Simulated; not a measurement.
Values are calculated unless marked as measured or tabulated.
Species: Ne. Configuration: [Ne]. Level of theory: scalar-relativistic Kohn-Sham, SCAN, spin-polarised, spherical densities, finite nucleus; meta-GGA in the generalised Kohn-Sham scheme; Fermi nuclear charge, rms radius 3.0055 fm (a radial shooting solver on a logarithmic mesh with Libxc functionals).

X-ray form factor f0, the Fourier transform of the density (f0(0) = 10):

sin(theta)/lambda (1/angstrom),f0 (electrons)
0.05,9.826
0.1,9.337
0.15,8.620
0.2,7.779
0.25,6.904
0.3,6.063
0.4,4.618
0.5,3.548
0.6,2.807
0.8,1.984
1,1.615
1.25,1.381
1.5,1.217
2,0.927

The calculation behind this took 0.14 s of wall time on one thread (processor not recorded).
